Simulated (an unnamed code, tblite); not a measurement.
Spin states of Ni tetrapyrazinoporphyrazine (C24H8N16Ni), formally d⁸, each relaxed with r2SCAN-D4/def2-SVP in the unnamed code. Electronic energies in the gas phase.

The 6-31G sets use Cartesian d functions. The xTB rows come from tblite. B3LYP takes the VWN-RPA correlation. Single mean-field runs in 6-31G, def2-TZVP are fitted with def2-universal-jkfit. HOMO above LUMO, or a gap near zero within one spin, warns that the state may not be the lowest or that an electron is smeared out.

Singlet geometry (D4h within 0.1 Å):

```xyz
49

C     4.379   -2.080    4.160
C     3.584   -1.384    5.104
N     2.475   -0.720    4.778
C     2.194   -0.781    3.476
C     2.980   -1.469    2.543
N     4.091   -2.136    2.859
C     2.336   -1.292    1.248
N     2.824   -1.818    0.151
C     2.229   -1.646   -1.004
N     1.073   -0.937   -1.272
C     0.834   -1.034   -2.631
N    -0.153   -0.514   -3.318
C    -1.081    0.203   -2.734
N    -1.194    0.525   -1.394
C    -2.334    1.296   -1.249
N    -2.824    1.817   -0.151
C    -2.231    1.643    1.005
N    -1.072    0.938    1.272
C    -0.833    1.035    2.631
N     0.156    0.519    3.318
C     1.086   -0.196    2.733
N     1.198   -0.520    1.393
C    -1.879    1.831    3.260
N    -2.040    2.171    4.539
C    -3.126    2.915    4.748
C    -4.015    3.301    3.714
N    -3.846    2.956    2.437
C    -2.758    2.213    2.238
C    -2.975    1.477   -2.544
N    -4.086    2.143   -2.861
C    -4.372    2.090   -4.162
C    -3.576    1.396   -5.106
N    -2.466    0.732   -4.780
C    -2.188    0.790   -3.478
C     1.876   -1.836   -3.259
N     2.034   -2.179   -4.537
C     3.116   -2.929   -4.746
C     4.003   -3.319   -3.712
N     3.837   -2.970   -2.435
C     2.752   -2.221   -2.236
H     5.281   -2.607    4.494
H     3.878   -1.378    6.161
H    -3.323    3.233    5.779
H    -4.892    3.915    3.954
H    -5.274    2.617   -4.497
H    -3.868    1.391   -6.163
H     3.311   -3.250   -5.776
H     4.877   -3.937   -3.951
Ni    0.001    0.002    0.000
```

Triplet geometry (D4h within 0.1 Å):

Cartesian coordinates in Å:
```
C 1.1540 -4.5992 4.2868
C 2.2936 -4.8479 3.4880
N 2.5870 -4.1484 2.3882
C 1.6942 -3.1944 2.1245
C 0.5659 -2.9491 2.9164
N 0.2650 -3.6378 4.0112
C -0.1520 -1.8294 2.2921
N -1.2684 -1.3614 2.8129
C -1.8848 -0.3569 2.2235
N -1.5342 0.3218 1.0876
C -2.5134 1.3053 0.8680
N -2.5721 2.1783 -0.1055
C -1.6555 2.2259 -1.0388
N -0.5157 1.4150 -1.1713
C 0.1509 1.8280 -2.2933
N 1.2697 1.3631 -2.8115
C 1.8871 0.3598 -2.2210
N 1.5343 -0.3216 -1.0875
C 2.5138 -1.3048 -0.8677
N 2.5700 -2.1808 0.1033
C 1.6523 -2.2298 1.0355
N 0.5146 -1.4163 1.1702
C 3.5231 -1.2304 -1.9135
N 4.6206 -1.9644 -2.0968
C 5.3153 -1.6029 -3.1792
C 4.9241 -0.5508 -4.0387
N 3.8194 0.1788 -3.8436
C 3.1368 -0.1886 -2.7655
C -0.5700 2.9440 -2.9207
N -0.2701 3.6315 -4.0166
C -1.1618 4.5896 -4.2949
C -2.3028 4.8366 -3.4976
N -2.5949 4.1387 -2.3965
C -1.6997 3.1876 -2.1302
C -3.5196 1.2348 1.9172
N -4.6155 1.9706 2.1022
C -5.3069 1.6132 3.1880
C -4.9141 0.5630 4.0491
N -3.8112 -0.1686 3.8523
C -3.1317 0.1950 2.7709
H 0.9690 -5.2094 5.1787
H 2.9867 -5.6512 3.7661
H 6.2326 -2.1653 -3.3921
H 5.5385 -0.3026 -4.9122
H -0.9776 5.1988 -5.1877
H -2.9977 5.6376 -3.7776
H -6.2228 2.1773 3.4024
H -5.5258 0.3182 4.9255
Ni -0.0003 -0.0003 -0.0003
```

Run but left out: HF/6-31G (singlet: restricted singlet, unstable in another Hartree–Fock run and untested here); HF/def2-SVP, MP2/def2-SVP (singlet: restricted singlet, unstable towards broken spin symmetry).

Only these spin states were relaxed.

Q: Estimate which spin state lies lowest at each of these levels, and by how much: GFN1-xTB; GFN2-xTB; LDA (SPW92)/def2-TZVP; PBE-D4/def2-TZVP; r2SCAN-D4/def2-TZVP; B97M-V/def2-TZVP; B3LYP-D4/6-31G; PBE0-D4/def2-TZVP.

A: 
```
                level  triplet − singlet (kcal/mol)  lowest of these                                                                           remarks
             GFN1-xTB                          32.4          singlet                                                                                 –
             GFN2-xTB                          22.2          singlet                                                                                 –
LDA (SPW92)/def2-TZVP                          36.1          singlet  gap within one spin near zero (triplet), restricted SCF unstable in HF (singlet)
     PBE-D4/def2-TZVP                          33.3          singlet                                           restricted SCF unstable in HF (singlet)
  r2SCAN-D4/def2-TZVP                          30.8          singlet                                           restricted SCF unstable in HF (singlet)
     B97M-V/def2-TZVP                          31.9          singlet                                           restricted SCF unstable in HF (singlet)
       B3LYP-D4/6-31G                          33.3          singlet                                           restricted SCF unstable in HF (singlet)
    PBE0-D4/def2-TZVP                          29.0          singlet  restricted SCF unstable in HF (singlet), spin-contaminated (⟨S²⟩ 2.15) (triplet)
```

Change of the triplet − singlet gap on mixing in exact exchange, in kcal/mol: PBE to PBE0 (25 % exact exchange) -4.4. The xTB methods have no spin-polarisation term.

```
  state  donor atoms  mean metal–ligand distance (Å)  range (Å)
singlet            4                           1.909  1.91–1.91
triplet            4                           1.908  1.91–1.91
```

⟨S²⟩ at PBE0-D4/def2-TZVP: singlet 0.00 (pure 0.00), triplet 2.15 (pure 2.00). The metal–ligand distances hardly move in the triplet, which points to an excitation on the ligand.

Cost: timed runs behind this (inputs of 49 atoms), wall time on AMD EPYC 7R13, plus one NVIDIA H100 GPU: B3LYP-D4/6-31G single point in the unnamed code (2 runs), 11 to 39 s each on one NVIDIA H100 GPU, with 4 threads; PBE-D4/def2-TZVP single point in the unnamed code (2 runs), 25 to 39 s each on one NVIDIA H100 GPU, with 4 threads; r2SCAN-D4/def2-TZVP single point in the unnamed code (2 runs), 23 to 50 s each on one NVIDIA H100 GPU, with 4 threads; B97M-V/def2-TZVP single point in the unnamed code (2 runs), 33 to 58 s each on one NVIDIA H100 GPU, with 4 threads; r2SCAN-D4/def2-SVP relaxation in the unnamed code (2 runs), 79 to 80 s each on one NVIDIA H100 GPU, with 4 threads. Each time covers all that its run computed. The hosts and some GPUs were shared, so the times are rough. The unnamed code was a development build.
